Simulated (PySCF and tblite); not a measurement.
3 regioisomers of C6H12O:

| isomer | SMILES |
| --- | --- |
| A | [CH3:1][C@@H:2]1[CH2:3][CH2:4][CH2:5][CH2:6][O:7]1 |
| B | [CH3:1][CH:2]1[CH2:3][CH2:4][O:5][CH2:6][CH2:7]1 |
| C | [CH3:1][C@@H:2]1[CH2:3][CH2:4][CH2:5][O:6][CH2:7]1 |

Computed spectrum of one of them (conformer average at 298.15 K; GFN2-xTB geometries, energies PBE/pcseg-1 (IEF-PCM, chloroform) (D3(BJ) added where defined), GIAO shieldings mPW1PW91/pcSseg-1 (IEF-PCM, chloroform); references on GFN2-xTB geometries), in ppm: ¹H (against TMS): 4.17 (1H), 3.62 (1H), 3.38 (1H), 1.85 (1H), 1.50 (1H), 1.47 (1H), 1.44 (1H), 1.35 (1H), 1.18 (3H), 1.16 (1H). ¹³C (against TMS): 78.0 (1C), 72.4 (1C), 37.5 (1C), 30.4 (1C), 28.1 (1C), 25.0 (1C). Of the H, only those on carbon are given.

(1) Which isomer is it?

Shifts are unscaled: against experiment ¹³C can be off by 15 ppm or more and ¹H by 0.8 ppm.

Results:

(1) A. Signals are matched in order of shift, without assignment. After a straight-line scaling (slope 0.85 to 1.15) of computed carbon shifts, the largest errors are A 0.2 ppm (at 25.0), B 5.3 ppm (at 25.0), C 5.4 ppm (at 25.0). Assigned: ¹H (against TMS): 4.17 (H6a, 1H), 3.62 (H6b, 1H), 3.38 (H2, 1H), 1.85 (H4a, 1H), 1.50 (H5a, 1H), 1.47 (H4b, 1H), 1.44 (H3a, 1H), 1.35 (H5b, 1H), 1.18 (H1, 3H), 1.16 (H3b, 1H). ¹³C (against TMS): 78.0 (C2), 72.4 (C6), 37.5 (C3), 30.4 (C5), 28.1 (C4), 25.0 (C1). For comparison, at another level (GFN2-xTB geometries, energies PBE0/def2-SVP (IEF-PCM, tetrahydrofuran) (D3(BJ) added where defined), GIAO shieldings B97-2/pcSseg-1 (IEF-PCM, tetrahydrofuran)) the isomers give: A: ¹H (against TMS): 4.16 (H6a, 1H), 3.65 (H6b, 1H), 3.43 (H2, 1H), 1.86 (H4a, 1H), 1.51 (H5a, 1H), 1.50 (H4b, 1H), 1.48 (H3a, 1H), 1.38 (H5b, 1H), 1.18 (H1, 3H), 1.17 (H3b, 1H). ¹³C (against TMS): 77.6 (C2), 72.1 (C6), 37.5 (C3), 30.7 (C5), 28.5 (C4), 25.0 (C1). B: ¹H (against TMS): 4.13 (H4a/H6a, 2H), 3.57 (H4b/H6b, 2H), 1.41 (H2, 1H), 1.41 (H3a/H7a, 2H), 1.14 (H3b/H7b, 2H), 1.00 (H1, 3H). ¹³C (against TMS): 71.8 (C4/C6), 38.6 (C3/C7), 34.6 (C2), 25.0 (C1). C: ¹H (against TMS): 4.01 (H5a, 1H), 3.98 (H7a, 1H), 3.53 (H5b, 1H), 3.19 (H7b, 1H), 1.80 (H3a, 1H), 1.57 (H4a, 1H), 1.51 (H4b, 1H), 1.47 (H2, 1H), 1.10 (H3b, 1H), 0.86 (H1, 3H). ¹³C (against TMS): 77.9 (C7), 71.8 (C5), 35.7 (C3), 35.7 (C2), 30.5 (C4), 19.8 (C1).

Run time: the run behind this (19 atoms in its input) took 4.7 min of wall time on one thread of Arm Neoverse V1, with a peak memory of 1 GiB. The host was shared with other jobs.
